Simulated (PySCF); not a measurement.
Spin states and ions at one geometry of Ra(CCH)2

PySCF 2.14.0, RKS TPSS, Ra CRENBL with ECP78, C def2-SVP, H def2-SVP; non-relativistic Hamiltonian with scalar-relativistic core potentials where named; density fitting; no spin-orbit coupling; singlets restricted, open shells unrestricted. The geometry is relaxed for charge 0, singlet, vacuum:

```xyz
7

Ra   -1.6244    0.3407    0.0000
C    -0.2246    0.0471    2.3037
C     0.3207   -0.0673    3.4143
H     0.8082   -0.1696    4.3721
C    -0.2246    0.0471   -2.3037
C     0.3207   -0.0673   -3.4143
H     0.8082   -0.1696   -4.3721
```

Energies count from the relaxed state; an electron taken off or put on is at rest in vacuum. Charges and spins are Mulliken's.

Order these states by energy, lowest first.
A. charge +1, doublet, vacuum
B. charge 0, triplet, vacuum
C. charge 0, singlet, vacuum
D. charge -1, doublet, vacuum

D (-0.68 eV), C (0.00 eV), B (3.73 eV), A (7.68 eV).

How do charge and spin on the first atom follow?


```json
{"state": "charge 0, singlet, vacuum", "spin squared": "0.00", "charge on Ra1 (e)": "1.18", "spin on Ra1 (e)": "0.00", "dipole about the centre of mass (D)": "7.43"}
{"state": "charge 0, triplet, vacuum", "spin squared": "2.01", "charge on Ra1 (e)": "0.59", "spin on Ra1 (e)": "0.97", "dipole about the centre of mass (D)": "2.28"}
{"state": "charge +1, doublet, vacuum", "spin squared": "0.75", "charge on Ra1 (e)": "1.48", "spin on Ra1 (e)": "-0.02", "dipole about the centre of mass (D)": "2.03"}
{"state": "charge -1, doublet, vacuum", "spin squared": "0.75", "charge on Ra1 (e)": "0.29", "spin on Ra1 (e)": "0.98", "dipole about the centre of mass (D)": "0.41"}
```

With an electron taken off (doublet) the charges change, summed by element, by Ra +0.30 e, C +0.53 e, H +0.17 e. The vertical ionisation energy is 7.68 eV, against −ε(HOMO) = 5.21 eV of the relaxed state. The level lies 2.5 eV too high, as is usual for semilocal functionals and global hybrids, which keep a self-interaction error.

With an electron put on (doublet) the charges change, summed by element, by Ra -0.89 e, C -0.03 e, H -0.08 e. The vertical electron affinity is 0.68 eV, against −ε(LUMO) = 2.12 eV of the relaxed state. The basis has no diffuse functions, which an added electron needs. The added electron's level lies above zero.

Open shells may have lower solutions than those found. Hard to converge, so the more doubtful: charge 0, triplet, vacuum; charge +1, doublet, vacuum.

No frequency check is given that shows the relaxed geometry to be a minimum.

Run times: 5 timed runs behind this (inputs of 7 atoms) took 4.9 s to 2.3 min of wall time each (median 47 s), on 2 threads of Arm Neoverse V1. The hosts were shared, so the times are rough.
